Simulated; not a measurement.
Harmonic frequencies (cm⁻¹) at PBE0-D4/def2-TZVP from the program: 70, 105, 250, 271, 297, 330, 414, 425, 531, 581, 591, 609, 659, 746, 818, 887, 2149, 2173, 2216, 2226, 2245.

Task: Which molecule is it?
A. `[CH2]1[GeH2][Te]1`
B. `[AlH2][S][AlH][SiH3]`
C. `C=C1CBO1`
D. `Cl[SiH]1[SiH2][GeH2]1`

Result: D.

Wall-clock times of runs on species here: PBE0-D4/def2-TZVP vibrational analysis (4 runs), 2.5 to 4.4 min each. They ran on 2 to 4 threads of Arm Neoverse V1 or Arm Neoverse V2 (where recorded). Some shared hosts; development build.
